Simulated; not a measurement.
Reaction (substitution at a C–O bond): `CO[Si](O)(Cl)Cl` + `C[S][Zn][SH]` → `C[S][Zn][S]C` + `O[Si](O)(Cl)Cl`

Isolated molecules relaxed with PBE0-D4/def2-TZVP; ΔE leaves out vibrations. CCSD(T)/CBS adds triple-zeta CCSD(T) − MP2 to the extrapolated MP2 energy (def2 sets, frozen cores). Functionals use def2-TZVPP. B3LYP here is the variant with VWN-RPA as its local correlation; programs differ in this. Scalar relativity is left out up to krypton. Each species was taken in one conformer, which may not be the lowest.

| level | ΔE (kJ/mol) |
| --- | --- |
| PBE-D4 | -27.4 |
| B3LYP-D4 | -20.5 |
| ωB97X-V | -19.9 |
| PBE | -28.7 |
| PBE0 | -27.0 |
| HF/def2-TZVPP | -12.8 |
| MP2/def2-TZVPP | -27.5 |
| CCSD(T)/def2-TZVPP | -21.4 |

Question: What does CCSD(T)/CBS give? (An estimate is asked.)

Answer: the program gave: -25.6 kJ/mol. The listed levels differ from it by -1.8, 5.1, 5.7, -3.1, -1.4, 12.8, -1.9, 4.2 kJ/mol.

Largest T1 diagnostic among the species: 0.014.

In def2-TZVPP, CCSD(T) changes the Hartree–Fock value by −8.6 kJ/mol (the triples alone add −1.6 kJ/mol) and MP2 by −14.7 kJ/mol.

Wall times of runs on species here: PBE0-D4/def2-TZVP vibrational analysis (3 runs), 83 to 90 s each. They ran on 2 to 4 threads of AMD EPYC 7R13 or Arm Neoverse V2 (where recorded), plus one NVIDIA H100 GPU for one of the runs. Some shared hosts and GPUs; development build.
